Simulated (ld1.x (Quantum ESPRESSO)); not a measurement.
**Pseudopotential generation for polonium (Po): TM semilocal, LDA (PZ), scalar-relativistic.**

- Element: polonium
- Generator: ld1.x (Quantum ESPRESSO) 7.5
- Type: norm-conserving Troullier–Martins (semilocal form)
- Functional: LDA (PZ)
- Relativity: scalar-relativistic
- Frozen core: [Xe] 4f14
- Valence charge: 16
- Reference configuration: 5d10 6s2 6p4
- Partial waves: 6s (bound): rc 1.40 bohr; 5d (bound): rc 1.50 bohr; 6p (bound): rc 2.40 bohr
- Local potential: the p channel
- Core correction: Bessel-smoothed model core inside 0.80 bohr

**Question.** Estimate the cutoffs (Ry, on a coarse ladder) from which the occupation-weighted sum of valence levels, in a spherical-Bessel basis at the reference potential, stays within 10 and 1 mRy of its value at 400 Ry.

**Answer.** 90 Ry and 180 Ry.

**Question.** Tests: 5d10 6s2 6p3; 5d10 6s2 6p2; 5d10 6s2 6p1; 5d9 6s2 6p5; 5d10 6s1 6p4; 5d10 6s2 6p0; 5d10 6s0 6p6. Which has the largest error in its energy relative to the reference configuration, and how large is it?

**Answer.** 5d9 6s2 6p5, with -97 meV (all-electron minus pseudo) on +29.28 eV.

The calculation behind this needed 2.1 s of wall time on one thread (processor not recorded).
